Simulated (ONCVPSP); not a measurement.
**Pseudopotential generation for rubidium: ONCV, LDA (Perdew-Wang 92), scalar-relativistic.**

Rb, optimised norm-conserving Vanderbilt (ONCV), made with ONCVPSP 4.0.1 (LDA (Perdew-Wang 92), scalar-relativistic). Core [Ar] 3d10, reference 4s2 4p6 4d0.5 5s0.5. Waves: 4s+5s: rc 2.50 bohr, ncon 3, nbas 6, qcut 5.6 1/bohr, 2 projectors; 4p: rc 2.45 bohr, ncon 4, nbas 8, qcut 6.3 1/bohr, 3 projectors, debl 3.1 Ha; 4d: rc 4.00 bohr, ncon 3, nbas 8, qcut 2.1 1/bohr, 1 projector. Local part: polynomial inside 1.60 bohr (lpopt 5, dvloc0 4 Ha). Core correction: none.

All-electron outer shells of the reference configuration (LDA (PZ), scalar-relativistic, ld1.x):

| shell | level (eV) | outermost node (bohr) | outermost maximum (bohr) |
| --- | --- | --- | --- |
| 3d | -104.94 | – | 0.39 |
| 4s | -32.67 | 0.62 | 1.25 |
| 4p | -16.73 | 0.64 | 1.42 |
| 5s | -2.75 | 1.78 | 4.11 |
| 4d | -0.43 | 0.70 | 6.14 |

(1) Estimate the cutoffs (Ha) at which the residual kinetic energy of the hardest occupied pseudo-wave falls to 1 and 0.1 mHa per electron.

(2) What does a ghost test show?

Answers

(1) 8.4 Ha and 14 Ha.

(2) No bound ghost flagged; GHOST(+) flagged for d at 19.1 eV.

Its largest configuration-test error is +3.2 meV (4s2 4p6 4d0 5s0). 1 of 4 tests not solved or not reliable.

The ONCVPSP run behind this took 3.7 s (wall time) on one thread (processor not recorded).
